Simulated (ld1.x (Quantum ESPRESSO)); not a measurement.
Logarithmic derivatives: Re (Z = 75), TM

* Element: rhenium (Re)
* Generator: ld1.x (Quantum ESPRESSO) 7.5
* Type: norm-conserving Troullier–Martins (Kleinman–Bylander form)
* Functional: PBE
* Relativity: scalar-relativistic
* Frozen core: [Xe] 4f14
* Valence charge: 7
* Reference configuration: 5d5 6s0 6p0 (charge +2)
* Partial waves: 6p (bound, empty): rc 3.10 bohr; 5d (bound): rc 2.55 bohr; 5f channel at 0.35 Ry: rc 3.15 bohr; 6s (bound, empty): rc 2.55 bohr
* Local potential: the s channel
* Core correction: none

The phase is arctan(r·u′/u) with u = r·R(r), unwrapped; energies in Ry, scanned from -4 to 5 Ry. A pole is an energy at which the radial function vanishes at the test radius. The pseudo phase is shifted by a multiple of π to meet the all-electron one at the reference energy, and phase errors are pseudo minus all-electron; the curves can meet again beyond the range given. Levels narrower than the energy grid can be missing from the lists of poles.

```json
{"channel": "s", "radius (bohr)": "3.41", "reference energy (Ry)": "-1.47", "poles, all-electron": "-0.85, 4.13", "poles, pseudo": "-0.85, 3.17", "unbroken range about the reference energy with phases within 0.05 rad": "below 0.5", "phase error 1 Ry above the reference energy (rad)": "-0.005"}
{"channel": "p", "radius (bohr)": "3.41", "reference energy (Ry)": "-0.98", "poles, all-electron": "0.20", "poles, pseudo": "0.14, 4.35", "unbroken range about the reference energy with phases within 0.05 rad": "below 1.1", "phase error 1 Ry above the reference energy (rad)": "-0.010"}
{"channel": "d", "radius (bohr)": "3.41", "reference energy (Ry)": "-1.57", "poles, all-electron": "-1.46, 2.07", "poles, pseudo": "-1.46, 2.56", "unbroken range about the reference energy with phases within 0.05 rad": "below -0.3", "phase error 1 Ry above the reference energy (rad)": "+0.021"}
{"channel": "f", "radius (bohr)": "3.41", "reference energy (Ry)": "0.35", "poles, all-electron": "1.16", "poles, pseudo": "1.17", "unbroken range about the reference energy with phases within 0.05 rad": "below 2.3", "phase error 1 Ry above the reference energy (rad)": "+0.004"}
```

Phases in the s channel:

```
E (Ry)  all-electron  pseudo
 -4.00         1.378   1.378
 -3.52         1.353   1.352
 -3.04         1.313   1.312
 -2.56         1.236   1.235
 -2.08         1.010   1.008
 -1.60        -0.623  -0.623
 -1.12        -1.463  -1.464
 -0.64        -1.623  -1.627
 -0.16        -1.718  -1.727
  0.32        -1.824  -1.853
  0.80        -2.034  -2.174
  1.28        -2.849  -3.649
  1.76        -4.147  -4.403
  2.24        -4.466  -4.579
  2.72        -4.580  -4.660
  3.20        -4.641  -4.716
  3.68        -4.682  -4.767
  4.16        -4.714  -4.833
  4.64        -4.743  -4.972
```

Cost: the run behind this needed 1.6 s (wall time) on one thread (processor not recorded).
